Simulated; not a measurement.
Results of a calculation; reference values are marked as such.
No2+, 100 electrons, occupied as [Rn] 5f14. Code: a radial shooting solver on a logarithmic mesh with Libxc functionals. Model: Dirac Kohn-Sham, PBE, spin-unpolarised, spherical densities, finite nucleus; Fermi nuclear charge, rms radius 5.9 fm (estimated from 0.836 A^(1/3) + 0.57 fm).

Unscreened Slater integrals over Kohn-Sham orbitals (cm^-1). Large and small components are both included.

F0(5f7/2,5f7/2): 188020
F2(5f7/2,5f7/2): 91761
F4(5f7/2,5f7/2): 59559
F6(5f7/2,5f7/2): 43629
F0(5f7/2,5f5/2): 191480
F2(5f7/2,5f5/2): 93631
F4(5f7/2,5f5/2): 60844
G2(5f7/2,5f5/2): 93451
G4(5f7/2,5f5/2): 60751
G6(5f7/2,5f5/2): 44535
F0(5f7/2,6p3/2): 139720
F2(5f7/2,6p3/2): 57818
G2(5f7/2,6p3/2): 35695
G4(5f7/2,6p3/2): 26344
F0(5f7/2,6p1/2): 160620
G4(5f7/2,6p1/2): 38934
F0(5f5/2,5f5/2): 195120
F2(5f5/2,5f5/2): 95700
F4(5f5/2,5f5/2): 62291
F0(5f5/2,6p3/2): 141030
F2(5f5/2,6p3/2): 57073
G2(5f5/2,6p3/2): 33670
G4(5f5/2,6p3/2): 25092
F0(5f5/2,6p1/2): 162620
G2(5f5/2,6p1/2): 52350
F0(6p3/2,6p3/2): 121080
F2(6p3/2,6p3/2): 65897
F0(6p3/2,6p1/2): 131600
G2(6p3/2,6p1/2): 64495
F0(6p1/2,6p1/2): 146840

The run behind this needed 0.2 s (wall time) on one thread (processor not recorded).
